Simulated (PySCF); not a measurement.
## Exercise with solution: chemical shift, span and skew from a shielding tensor

B(H)(Me)2(PH3) (C₂H₁₀BP), SMILES CBC.P (of its parts, which are bonded in the computed structure), neutral, multiplicity 1. Atoms are numbered in the order given.

```xyz
14

B     -0.5925     0.4659     0.0000
H     -0.4377     1.6874     0.0000
C     -1.2165    -0.1181     1.3754
H     -2.2718     0.2042     1.4331
H     -0.7294     0.2495     2.2955
H     -1.2275    -1.2224     1.4195
C     -1.2165    -0.1181    -1.3754
H     -2.2718     0.2042    -1.4331
H     -1.2275    -1.2224    -1.4195
H     -0.7294     0.2495    -2.2955
P      1.3607    -0.0342     0.0000
H      2.1494     0.4262    -1.0841
H      1.7464    -1.4019     0.0000
H      2.1494     0.4262     1.0841
```
Charge 0, spin multiplicity 1.

Coordinates come from a B3LYP-D3(BJ)/def2-SVP optimisation. The structure was generated by enumeration; whether it is a known compound was not checked.

GIAO shieldings from PBE/pcSseg-1 in PySCF, non-relativistic, no solvent. The symmetric part of the tensor of C3 has the principal values 167.2, 173.5, 183.5 ppm. The same nucleus in TMS has σ = 182.0 ppm at this level (PySCF, at its B3LYP-D3(BJ)/def2-TZVP geometry).

Task: Work out the isotropic shielding, the ¹³C shift against TMS, the span and the skew.

Result: 
σ(iso) = (σ11 + σ22 + σ33)/3 = 174.7 ppm. δ = σ(ref) − σ(iso) = 182.0 − (174.7) = 7.3 ppm.
Span Ω = σ33 − σ11 = 16.3 ppm. Skew κ = 3(σ(iso) − σ22)/Ω = 0.23. Tumbling in solution averages the tensor to δ; in a static solid the shielding alone would spread this spin-1/2 line over Ω.
